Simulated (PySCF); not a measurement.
Ranking problems on computed properties.

Species are written as SMILES; each is one conformer at its optimised geometry, gas phase, non-relativistic unless stated. Electronic properties by PySCF.

Dipoles, sizes and rotational constants follow the conformer. The torsions of the flexible species, by atom-mapped SMILES:
- `[CH3:1][CH2:2][CH2:3][Ge@H:4]([CH3:5])[O:6][CH3:7]`: C1–C2–C3–Ge4 178°, C2–C3–Ge4–C5 57°, C3–Ge4–O6–C7 -60°
- `[CH2:1]=[C:2]([CH3:3])[CH2:4][AsH:5][CH3:6]`: C1–C2–C4–As5 104°, C2–C4–As5–C6 -76°
- `[CH3:1][SiH2:2][S:3][CH3:4]`: C1–Si2–S3–C4 -179°
- `[CH3:1][S@@:2](=[O:3])[CH:4]=[S:5]`: C1–S2–C4–S5 51°
- `[CH2:1]=[CH:2][CH2:3][CH2:4][AsH:5][CH3:6]`: C1–C2–C3–C4 115°, C2–C3–C4–As5 62°, C3–C4–As5–C6 167°

Task: Rank by smallest rotational constant, highest first (PBE0-D3(BJ)/def2-SVP).
A. `C[SiH2]SC`
B. `Cc1pccc(F)p1`
C. `CC[CH2][Ge@H]([CH3])[O]C`
D. `O=[S@@](C=S)C`
E. `C=C(C)C[AsH]C`

Result: A (1.990 GHz), D (1.621 GHz), E (1.200 GHz), C (0.908 GHz), B (0.837 GHz).

Task: By how much do the two ends of that ranking differ?

Result: By 1.153 GHz, between `C[SiH2]SC` and `Cc1pccc(F)p1`.

Task: Rank by lowest triplet excitation (Tamm–Dancoff), lowest first (TDA wB97X-D/def2-SVPD at PBE0-D3(BJ)/def2-SVP geometries).
A. `C=C(C)C[AsH]C`
B. `C[AsH]CCC=C`
C. `Cc1pccc(F)p1`
D. `C[SiH2]SC`
E. `CC[CH2][Ge@H]([CH3])[O]C`

Result: C (2.82 eV), A (4.25 eV), B (4.50 eV), D (5.31 eV), E (6.85 eV).

Task: By how much do the two ends of that ranking differ?

Result: By 4.03 eV, between `CC[CH2][Ge@H]([CH3])[O]C` and `Cc1pccc(F)p1`.

Task: Rank by electronic spatial extent ⟨r²⟩ about the centre of nuclear charge, highest first (wB97X-D/def2-SVPD at PBE0-D3(BJ)/def2-SVP geometries).
A. `C(C)[CH2][Ge@H]([CH3])[O]C`
B. `C[SiH2]SC`
C. `C=CCC[AsH]C`
D. `C=C(C)C[AsH]C`

Result: A (1426 bohr²), C (1273 bohr²), D (1055 bohr²), B (660 bohr²).

Task: Give the two extremes of that set in Å².

Result: `C[SiH2]SC`: 185 Å²; `CC[CH2][Ge@H]([CH3])[O]C`: 399 Å².

Task: Rank by HOMO energy, highest first (wB97X-D/def2-SVPD at PBE0-D3(BJ)/def2-SVP geometries).
A. `C[SiH2]SC`
B. `Cc1pccc(F)p1`
C. `C=C(C)C[AsH]C`
D. `CC[CH2][Ge@H]([CH3])[O]C`

Result: C (-8.39 eV), A (-8.62 eV), B (-8.84 eV), D (-9.23 eV).

Task: Rank by lowest singlet excitation, highest first (TDDFT wB97X-D/def2-SVPD at PBE0-D3(BJ)/def2-SVP geometries).
A. `C[SiH2]SC`
B. `Cc1pccc(F)p1`
C. `C=C(C)C[AsH]C`
D. `CC[CH2][Ge@H]([CH3])[O]C`
E. `[AsH](C)CCC=C`

Result: D (7.11 eV), E (6.20 eV), C (6.07 eV), A (5.62 eV), B (4.09 eV).

Task: Rank by HOMO–LUMO gap, lowest first (wB97X-D/def2-SVPD at PBE0-D3(BJ)/def2-SVP geometries).
A. `CC[CH2][Ge@H]([CH3])[O]C`
B. `C[SiH2]SC`
C. `C=C(C)C[AsH]C`
D. `CC1=PC=CC(F)=P1`

Result: D (8.32 eV), C (10.17 eV), B (10.33 eV), A (11.36 eV).

Wall times: PBE0-D3(BJ)/def2-SVP geometry optimisation (5 runs, 9 to 21 atoms), 15 s to 2 min each; TDDFT wB97X-D/def2-SVPD (5 runs, 12 to 21 atoms), 40 s to 8.2 min each. They ran on one thread of Intel Xeon Platinum 8559C (where recorded). Each time covers all that its run computed. Some hosts were shared, so the times are rough.
